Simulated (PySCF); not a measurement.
Geometry (Å), atoms numbered from 1 in this order:
```xyz
14

C    -1.2118   -0.9756    0.1831
B    -0.2707    0.2686   -0.0197
C    -0.8341    1.7300   -0.1881
C     1.2833    0.1074   -0.0647
C     1.9819   -1.0227    0.0868
F     1.4250   -2.2073    0.3037
H    -2.2835   -0.7323    0.1537
H    -1.0007   -1.7555   -0.5681
H    -0.9885   -1.4594    1.1504
H    -1.9271    1.8178   -0.1114
H    -0.3722    2.4078    0.5520
H    -0.5229    2.1296   -1.1710
H     1.9181    0.9862   -0.2281
H     3.0754   -1.1036    0.0543
```

Geometry: PBE0-D3(BJ)/def2-SVP; GIAO absolute shieldings from PySCF 2.14.0 with density-fitted response routines, gas phase, non-relativistic, averaged over equivalent atoms.

At LC-wPBE/pcSseg-1 (142 basis functions, 19 s wall time on 1 thread of an Intel Xeon Platinum 8488C, shared host):
```tsv
atoms	σ (ppm)
C5	10.1
C4	67.8
C1/C3	172.3
B2	23.0
F6	258.6
H14	24.27
H13	25.98
H7/H8/H9/H10/H11/H12	30.21
```

Q: Predict the values at wB97X-D/pcSseg-1 on the same geometry.

A: 
```
               atoms  σ at wB97X-D/pcSseg-1  change
                  C5                   10.5    +0.4
                  C4                   66.6    -1.2
               C1/C3                  169.1    -3.2
                  B2                   29.2    +6.2
                  F6                  251.1    -7.5
                 H14                  24.35   +0.08
                 H13                  26.15   +0.17
H7/H8/H9/H10/H11/H12                  30.31   +0.10
```

The largest change is at F6 (vinylic fluorine). Cost: 142 basis functions, 13 s wall time on 1 thread of an Intel Xeon Platinum 8488C, shared host. The order of the carbon signals is the same at both levels.

A carbon bonded to boron is broadened by the quadrupolar boron nucleus and is often missing from a measured spectrum.
